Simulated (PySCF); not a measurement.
Two species compared at the same levels of theory.

First species: C5H11ClSi2.
InChI=1S/C5H11ClSi2/c1-4-2-7-5(4)3-8-6/h2,5H,3,7-8H2,1H3/t5-/m0/s1

Second species: C7H12OSSi.
Structure used (GFN2-xTB), in Å, numbered top down from 1:
```xyz
22
C7H12OSSi angstrom
C      5.0081   -1.0757    0.7817
C      3.8807   -0.4195    0.1698
C      2.9267    0.1291   -0.3201
C      1.8244    0.8089   -0.9323
O      1.7391    0.9788   -2.1300
C      0.7703    1.2597    0.0268
Si    -0.8495    0.4418   -0.5387
S     -2.2749    0.9050    0.9940
C     -3.8420    0.4990    0.1461
C     -4.0324   -0.9907   -0.0522
H      4.6618   -1.8240    1.4942
H      5.6202   -1.5589    0.0208
H      5.6129   -0.3400    1.3118
H      1.0285    1.0223    1.0572
H      0.6545    2.3401   -0.0607
H     -1.3457    0.9947   -1.7933
H     -0.6710   -1.0093   -0.6336
H     -3.8528    1.0333   -0.8028
H     -4.6183    0.9062    0.7925
H     -5.0214   -1.1832   -0.4642
H     -3.2864   -1.3874   -0.7371
H     -3.9434   -1.5109    0.8984
```

Levels: PBE0/pcSseg-1 for dipole moment, HOMO energy, LUMO energy and HOMO–LUMO gap; GFN2-xTB for rotational constant A and rotational constant C. Geometries: GFN2-xTB. Each structure is a single optimised conformer of the isolated species, non-relativistic unless stated; the electronic structure was computed with PySCF and density fitting.

Dipoles, sizes and rotational constants follow the conformer. The torsions of the flexible species, by atom-mapped SMILES:
- `[CH3:1][C:2]1=[CH:3][SiH2:4][C@H:5]1[CH2:6][SiH2:7][Cl:8]`: Si4–C5–C6–Si7 -76°, C5–C6–Si7–Cl8 178°
- `[CH3:1][C:2]#[C:3][C:4](=[O:5])[CH2:6][SiH2:7][S:8][CH2:9][CH3:10]`: C3–C4–C6–Si7 -122°, C4–C6–Si7–S8 173°, C6–Si7–S8–C9 165°, Si7–S8–C9–C10 71°

```
             property   column X   column Y
        dipole moment     2.70 D     2.05 D
          HOMO energy   -6.81 eV   -7.41 eV
          LUMO energy   -1.59 eV   -0.07 eV
        HOMO–LUMO gap    5.22 eV    7.34 eV
rotational constant A  2.111 GHz  2.278 GHz
rotational constant C  0.320 GHz  0.463 GHz
```

(1) Which column belongs to which species?

(2) How does each property change from the first species to the second?

Results:

(1) Column X is the second species and column Y the first. The first has 19 atoms and 86 electrons, the second 22 and 92.

(2) dipole moment +0.65 D; HOMO energy +0.60 eV; LUMO energy -1.52 eV; HOMO–LUMO gap -2.12 eV; rotational constant A -0.167 GHz; rotational constant C -0.143 GHz.

On the first: The dipole matches unit charges of opposite sign 0.43 Å apart (1 e·Å = 4.8032 D). A dipole of 2.05 D is allowed in C1, and pure rotational transitions are dipole-allowed.

On the second: In atomic units the dipole is 1.06 e·bohr (1 au = 2.5417 D). GFN2-xTB frequencies show an imaginary mode (21i cm⁻¹), so this geometry is no minimum at that level.

Cost: of two timed runs behind this (PBE0/pcSseg-1 NMR shielding; inputs of 19 to 22 atoms), the shorter needed 96 s of wall time and the longer 2 min, on one thread of Arm Neoverse N1 or Intel Xeon at 2.7 GHz. The hosts were shared with other jobs.
